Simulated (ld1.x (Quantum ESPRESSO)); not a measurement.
## ruthenium (Ru): RRKJ pseudisation with PBEsol, scalar-relativistic reference atom.

The input file (ld1.x (Quantum ESPRESSO) 7.5):

```
&input
   title='Ru', zed=44., rel=1, dft='PBESOL', iswitch=3,
   config='[Kr] 4d7 5s1 5p0',
   nld=3, rlderiv=4.40, eminld=-2.0, emaxld=5.0, deld=0.02
 /
 &inputp
   pseudotype=2, tm=.false., rho0=0.001, lloc=-1, rcloc=2.05,
   nlcc=.false.,
   file_pseudopw='Ru.UPF', file_wfcaegen='ae.wfc', file_wfcncgen='nc.wfc', file_beta='beta', file_chi='chi'
 /
3
5S  1  0   1.00   0.00  2.35  2.35  0.0
5P  2  1   0.00   0.00  4.05  4.05  0.0
4D  3  2   7.00   0.00  1.95  1.95  0.0
 &test
   configts(1)='4d7 5s1 5p0'
 /
```

Command:

```bash
ld1.x < Ru.in > Ru.out
```

Output (shortened: banner, matrices, multipoles, cross overlaps and the repeated all-electron block are left out):

```
[... start of the log left out ...]
     Exc  =    -262.052812 Ry,    -131.026406 Ha,   -3565.410140 eV

     normalization and overlap integrals

     s(1S/1S) =  1.000000  <r> =   0.0334  <r2> =    0.0015  r(max) =   0.0216
     s(2S/2S) =  1.000000  <r> =   0.1457  <r2> =    0.0250  r(max) =   0.1229
     s(2P/2P) =  1.000000  <r> =   0.1270  <r2> =    0.0197  r(max) =   0.0981
     s(3S/3S) =  1.000000  <r> =   0.4030  <r2> =    0.1859  r(max) =   0.3600
     s(3P/3P) =  1.000000  <r> =   0.4032  <r2> =    0.1891  r(max) =   0.3555
     s(4S/4S) =  1.000000  <r> =   1.0186  <r2> =    1.1768  r(max) =   0.9193
     s(4P/4P) =  1.000000  <r> =   1.1284  <r2> =    1.4621  r(max) =   0.9785
     s(3D/3D) =  1.000000  <r> =   0.3843  <r2> =    0.1768  r(max) =   0.3022
     s(4D/4D) =  1.000000  <r> =   1.7030  <r2> =    3.6423  r(max) =   1.2102
     s(5S/5S) =  1.000000  <r> =   3.3581  <r2> =   13.0619  r(max) =   2.7273
     s(5P/5P) =  1.000000  <r> =   5.2664  <r2> =   33.5220  r(max) =   3.8702

     ------------------------ End of All-electron run ------------------------

     --------------------- Generating NC pseudopotential ---------------------

      Generating local potential from pseudized AE potential:
      Matching radius rcloc =   2.0500

      Local pseudo, rcloc= 2.046 Estimated cut-off energy=     6.01 Ry
     Message from routine compute phi:
     negative determinant

      ld=   0.229563 f2ae -0.473180 faenor  0.222351
           0        1234        1233   101.06969881136041

 %%%%%%%%%%%%%%%%%%%%%%%%%%%%%%%%%%%%%%%%%%%%%%%%%%%%%%%%%%%%%%%%%%%%%%%%%%%%%%
     Error in routine compute_chi (1):
     n is too large
 %%%%%%%%%%%%%%%%%%%%%%%%%%%%%%%%%%%%%%%%%%%%%%%%%%%%%%%%%%%%%%%%%%%%%%%%%%%%%%

     stopping ...
```

The run stopped because the Bessel-function wave could not be built (negative determinant in compute_phi), and the routine for χ then failed on it.

The run took about 0.13 s on one core of a shared server CPU.
